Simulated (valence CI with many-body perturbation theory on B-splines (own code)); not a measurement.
Ra⁷⁵⁺: key properties

Calculated by configuration interaction combined with many-body perturbation theory (CI+MBPT): three valence electrons over a frozen Dirac-Fock core [Ne], radial functions for each j: 11 s, 11 p, 9 d, 7 f, 5 g, 2 h, 1 i, with the one-electron correlation potential Σ1, the two-electron term Σ2, the three-electron term Σ3, Breit, model QED; selected CI, second order for the rest (own B-spline code, finite nucleus).

The last digits are not significant, and no measured levels were compared; by estimate large intervals hold to a few tenths of a per cent, small ones and those within an open d or f shell to about a per cent.

Levels are named by their leading jj configuration (3d3/2^4 stands for four electrons in 3d with j = 3/2), which in mixed levels can hold well under half, so a name can repeat and another be missing.

Rates and lifetimes use the calculated energies. Strong lines usually hold to 10 to 20 %, long lifetimes can be off by a factor of two.

Task: What is the ground level?

Result: (3s^2 3p1/2) J=1/2, composition 100 % 3s²3p ²P°, g = 0.637.

Task: Among levels below 2732.8 eV, which E1 lines absorb most strongly from the ground level?

Result: to (3s^2 3d3/2) J=3/2 at 1.088 nm, f = 0.657; to (3s 3p1/2 3p3/2) J=1/2 at 1.137 nm, f = 0.262; to (3s 3p1/2 3p3/2) J=3/2 at 1.153 nm, f = 0.108.

Task: How well does LS coupling describe the low levels?

Result: Among the lowest 20 levels the leading LS term, summed over configurations, holds 59 % on average. For single configurations the figures are 56 % in LS and 93 % in jj coupling. Terms mix most in the J = 3/2 level at 1306.2 eV, where the leading one holds 33 %.

Task: Name the longest-lived excited levels whose lifetime is computed, and their main decay.

Result: (3s 3p3/2 3d5/2) J=9/2 at 2315.6 eV lives 359 ps, mostly by M1 to (3s 3p1/2 3d5/2) J=7/2.

Task: What is the ionisation energy?

Result: 10365 eV; NIST lists 10360 ± 100 eV (theoretical).

Task: What are the static dipole polarisabilities of the lowest levels?

Result: (3s^2 3p1/2) J=1/2 0.00109 bohr³, of which the core gives 1.98e-05.

Task: Where does the other parity begin?

Result: At (3s 3p1/2^2) J=1/2, 224.5 eV.

Time and hardware: the calculation behind this took 92 s (wall time) on one thread of Arm Neoverse V1. The host was shared, so the time is rough.
